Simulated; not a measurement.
Reactions of C₂H₇BOS (`CCOBS`).

Computed with an electronic-structure code on PBE0-D4/def2-TZVP structures; ΔE is electronic, products minus reactants. CCSD(T)/CBS adds triple-zeta CCSD(T) − MP2 to the extrapolated MP2 energy (def2 sets, frozen cores). This one scheme is used for every species, atoms too. No spin–orbit coupling; open shells (•) take unrestricted orbitals. Spin–orbit coupling would lower the free atoms: a little for B, C, O, S. One conformer a species, not always the lowest.

Order these by ΔE at CCSD(T)/CBS, lowest first. (An estimate is asked.)
A. `CCOBS` → `CSB(C)O`
B. `CCOBS` + `OBCl` → `CCOBCl` + `OBS`
C. `CCOBS` → `BOCCS`
D. `CCOBS` → `COBCS`
E. `CCOBS` + `OC(F)BCl` → `SBBCl` + `CCOC(O)F`
F. `CCOBS` → B• + 2 C• + 7 H• + O• + S•
G. `CCOBS` + `[F][Al]1[SiH2]C[SiH2]1` → `CCOBF` + `[SH][Al]1[SiH2]C[SiH2]1`
H. `CCOBS` → `CC(S)BO`

A (-17.9 kcal/mol), G (-2.2 kcal/mol), B (+1.1 kcal/mol), H (+9.7 kcal/mol), D (+21.4 kcal/mol), C (+29.8 kcal/mol), E (+33.5 kcal/mol), F (+1101.8 kcal/mol).

Largest T1 diagnostic: 0.015, for `SBBCl`.

Wall times of runs on species here: PBE0-D4/def2-TZVP vibrational analysis (8 runs), 20 s to 3.2 min each. They ran on 2 to 4 threads of Arm Neoverse V2 or Intel Xeon Platinum 8581C (where recorded). Some shared hosts; development build.
